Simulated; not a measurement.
Reactions of `C[SiH2][SiH](C)F`.

Computed with an electronic-structure code on PBE0-D4/def2-TZVP structures; ΔE is electronic, products minus reactants. CCSD(T)/CBS is the MP2 limit (def2-TZVPP, def2-QZVPP) plus CCSD(T) − MP2 in def2-TZVPP, frozen cores. This one scheme is used for every species. Double bonds are as drawn, so ΔE can hold a change between cis and trans. DFT in def2-TZVPP. One conformer a species, not always the lowest.

| reaction | CCSD(T)/CBS(def2) (kJ/mol) |
| --- | --- |
| `C[SiH2][SiH](C)F` + `BBO` → `BBO[SiH](C)F` + `C[SiH3]` | -122 |
| `C[SiH2][SiH](C)F` + `CN[SiH](O)O` → `C[SiH](F)N[SiH](O)O` + `C[SiH2]C` | -176 |
| `C[SiH2][SiH](C)F` + `FC/C=C/[SiH3]` → `C[SiH2]/C=C/[SiH3]` + `C[SiH](F)CF` | -15 |
| `C[SiH2][SiH](C)F` + `BB[SiH2]F` → `C[SiH](F)[SiH2]F` + `BB[SiH2]C` | ? |
| `C[SiH2][SiH](C)F` + `NCSS` → `C[SiH](F)[SiH2]S` + `CSCN` | -34 |
| `C[SiH2][SiH](C)F` + `BCS[SiH2]F` → `C[SiH2]S[SiH2]F` + `BC[SiH](C)F` | ? |
| `C[SiH2][SiH](C)F` + `OCO` → `C[SiH2]OCO` + `C[SiH2]F` | -101 |

Problem. Fill in the missing values. (An estimate is asked.)

Solution. The calculation gave: `C[SiH2][SiH](C)F` + `BB[SiH2]F` → `C[SiH](F)[SiH2]F` + `BB[SiH2]C`: +10.8 kJ/mol; `C[SiH2][SiH](C)F` + `BCS[SiH2]F` → `C[SiH2]S[SiH2]F` + `BC[SiH](C)F`: -159.8 kJ/mol.

Largest T1 diagnostic: 0.014, for `BB[SiH2]F`.

Wall times of runs on species here: CCSD(T)/def2-TZVPP single point (22 runs), 1.9 s to 18 min each. They ran on 2 to 4 threads of various AMD EPYC, Arm Neoverse and Intel Xeon processors (where recorded), plus one NVIDIA H100 GPU for 2 of the runs. Some shared hosts and GPUs; development build.
